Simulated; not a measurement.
Input (RPA@PBE/def2-TZVPP):

Input:
```yaml
crystal:
  periodic: [false, false, false]
  atoms:
    - {symbol: Zn, position_ang: [-0.34635109, -0.19918104, -0.27335905]}
    - {symbol: C, position_ang: [1.09346963, 0.62883710, 0.86302549]}
    - {symbol: H, position_ang: [1.56320467, -0.22494741, 1.34319911]}
    - {symbol: H, position_ang: [0.54464400, 1.28148225, 1.53608599]}
    - {symbol: H, position_ang: [1.72186619, 1.14587364, 0.14333342]}
basis:
  gaussian:
    orbitals: def2-TZVPP
hamiltonian:
  xc: pbe
total_charge: 1
magnetization: {spin_polarized: false}
correlation: {method: rpa, electrons: outside_noble_gas}
```

Output:

```
Functional definition: PBE
integrals: 0.12 GiB planned
864 factors; integrals over basis functions are off by at most 8.3e-4 eV
mean field: 0.58 GiB planned
mean field evaluation 1: about -49459.5620 eV, gradient 1.2e2 eV
mean field evaluation 2: about -49459.5575 eV, gradient 1.2e2 eV
mean field evaluation 4: about -49484.9360 eV, gradient 4.1e1 eV
mean field evaluation 8: about -49488.9345 eV, gradient 1.4e0 eV
mean field evaluation 16: about -49488.9365 eV, gradient 3.0e-5 eV
mean field -49488.93648611 eV, -1818.6848710586 hartree, gradient 3.4e-6 eV, S^2 0.000000; 0 other end points of the search recorded, 0 dependent functions left out
10 core orbitals not correlated
reference -49445.93693797 eV, -1817.1046668104 hartree; 9, 9 occupied and 118, 118 virtual orbitals, 864 factors
Total energy: -49470.82029284 eV, -1818.0191132355 hartree
```
